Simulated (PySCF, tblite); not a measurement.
Isomers of C5H9F3N2, one GFN2-xTB conformer each. Single-point energies are computed at PBE0/pcSseg-1 (PySCF, gas phase, no added dispersion term), electronic only.

```tsv
SMILES	GFN2-xTB relative energy (kcal/mol)
C=CCN(N)CC(F)(F)F	34.9
NN(CC(F)(F)F)C1CC1	27.5
CC(C)/C(=N\N)C(F)(F)F	13.4
CN1NCC[C@@H]1C(F)(F)F	0.0
CCCN/N=C/C(F)(F)F	12.1
```

Conformers: `[CH2:1]=[CH:2][CH2:3][N:4]([NH2:5])[CH2:6][C:7]([F:8])([F:9])[F:10]` with C1–C2–C3–N4 -117°, C2–C3–N4–N5 -71°, C3–N4–N5–H -76° and 45°, C3–N4–C6–C7 80°; `[NH2:1][N:2]([CH2:3][C:4]([F:5])([F:6])[F:7])[CH:8]1[CH2:9][CH2:10]1` with H–N1–N2–C3 156° and -85°, N1–N2–C3–C4 -160°, N1–N2–C8–C9 73°; `[CH3:1][CH:2]([CH3:3])/[C:4](=[N:5]\[NH2:6])[C:7]([F:8])([F:9])[F:10]` with C1–C2–C4–N5 148°, C4–N5–N6–H -17° and -164°; `[CH3:1][N:2]1[NH:3][CH2:4][CH2:5][C@@H:6]1[C:7]([F:8])([F:9])[F:10]` with C1–N2–N3–C4 94°, N2–N3–C4–C5 34°, N3–C4–C5–C6 -23°, C4–C5–C6–C7 122°; `[CH3:1][CH2:2][CH2:3][NH:4]/[N:5]=[CH:6]/[C:7]([F:8])([F:9])[F:10]` with C1–C2–C3–N4 180°, C2–C3–N4–N5 -95°, C3–N4–N5–C6 169°.

Problem. What does PBE0/pcSseg-1 give for the same structures?

Solution. 
```csv
SMILES,PBE0/pcSseg-1 E (Eh),PBE0/pcSseg-1 (kcal/mol),GFN2-xTB (kcal/mol),point group
CN1NCC[C@@H]1C(F)(F)F,-604.26396,0.0,0.0,C1
CC(C)/C(=N\N)C(F)(F)F,-604.26081,2.0,13.4,C1
CCCN/N=C/C(F)(F)F,-604.25428,6.1,12.1,C1
NN(CC(F)(F)F)C1CC1,-604.23045,21.0,27.5,C1
C=CCN(N)CC(F)(F)F,-604.22920,21.8,34.9,C1
```

Both levels put the same isomer lowest; measured from each level's own lowest isomer, the values differ by up to 13.1 kcal/mol (C=CCN(N)CC(F)(F)F: 34.9 against 21.8). As drawn, the highest has a C=C bond outside aromatic rings, which the lowest lacks. Neighbours under 2.5 kcal/mol apart (CN1NCC[C@@H]1C(F)(F)F and CC(C)/C(=N\N)C(F)(F)F; NN(CC(F)(F)F)C1CC1 and C=CCN(N)CC(F)(F)F) can change places with a better method, another conformer or zero-point energy.

Problem. Which frontier levels, dipoles and rotational constants go with these structures?

Solution. 
```json
{"SMILES": "CN1NCC[C@@H]1C(F)(F)F", "HOMO (eV, PBE0/pcSseg-1)": "-6.76", "LUMO (eV)": "1.03", "dipole (D)": "2.71", "A, B, C (MHz)": "2112, 1097, 929.1"}
{"SMILES": "CC(C)/C(=N\\N)C(F)(F)F", "HOMO (eV, PBE0/pcSseg-1)": "-7.06", "LUMO (eV)": "-0.21", "dipole (D)": "4.45", "A, B, C (MHz)": "1511, 1244, 887.5"}
{"SMILES": "CCCN/N=C/C(F)(F)F", "HOMO (eV, PBE0/pcSseg-1)": "-6.82", "LUMO (eV)": "-0.42", "dipole (D)": "4.99", "A, B, C (MHz)": "3410, 457.6, 445.4"}
{"SMILES": "NN(CC(F)(F)F)C1CC1", "HOMO (eV, PBE0/pcSseg-1)": "-7.01", "LUMO (eV)": "1.25", "dipole (D)": "3.23", "A, B, C (MHz)": "2142, 972.3, 787.7"}
{"SMILES": "C=CCN(N)CC(F)(F)F", "HOMO (eV, PBE0/pcSseg-1)": "-6.83", "LUMO (eV)": "-0.13", "dipole (D)": "3.52", "A, B, C (MHz)": "1810, 949.5, 744.9"}
```

Problem. What happens when harmonic zero-point energies from GFN2-xTB frequencies are added?

Solution. 
```tsv
SMILES	ZPE (kcal/mol)	electronic (kcal/mol)	with ZPE (kcal/mol)
CN1NCC[C@@H]1C(F)(F)F	91.5	0.0	0.0
CC(C)/C(=N\N)C(F)(F)F	89.8	2.0	0.3
CCCN/N=C/C(F)(F)F	89.5	6.1	4.1
NN(CC(F)(F)F)C1CC1	90.1	21.0	19.6
C=CCN(N)CC(F)(F)F	89.1	21.8	19.5
```

The zero-point energies span 2.4 kcal/mol. The lowest isomer stays, but the order above it changes.

Wall time of the runs with 19 atoms in the input, where recorded: PBE0/pcSseg-1 NMR shielding in PySCF (5 runs), 30 s to 1.7 min each. They ran on one thread of various AMD EPYC and Arm Neoverse processors (where recorded). The times give a sense of scale. Some hosts were shared with other jobs, which can slow a run.
